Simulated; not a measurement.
Values are calculated unless marked as measured or tabulated.
Q: Rn3+, 83 electrons, occupied as [Hg] 6p3. Code: a radial shooting solver on a logarithmic mesh with Libxc functionals. Model: Dirac Kohn-Sham, PBE, spin-unpolarised, spherical densities, finite nucleus; open shells are shared between the two j in proportion to 2j + 1; Fermi nuclear charge, rms radius 5.6915 fm.

Spin-orbit splittings of the eigenvalues, e(l+1/2) - e(l-1/2), with zeta = 2 splitting/(2l+1) and mean radii in bohr:

shell  occ.  splitting (eV)  zeta (eV)  <r> j=l-1/2  <r> j=l+1/2
2p        6            2750       1834      0.05103      0.06045
3p        6               ?          ?       0.1532       0.1703
3d       10           130.3      52.10       0.1475       0.1526
4p        6           156.4      104.2       0.3563       0.3915
4d       10           29.14      11.65       0.3923       0.4033
4f       14           7.043      2.012       0.4043       0.4101
5p        6           32.72      21.81       0.8111       0.8946
5d       10           4.466      1.786        1.051        1.084
6p        3           4.832      3.222        2.011        2.223

Estimate the 3p splitting.

A: 622.1 eV (zeta = 414.7 eV).

Run time: the run behind this needed 0.25 s of wall time on one thread (processor not recorded).
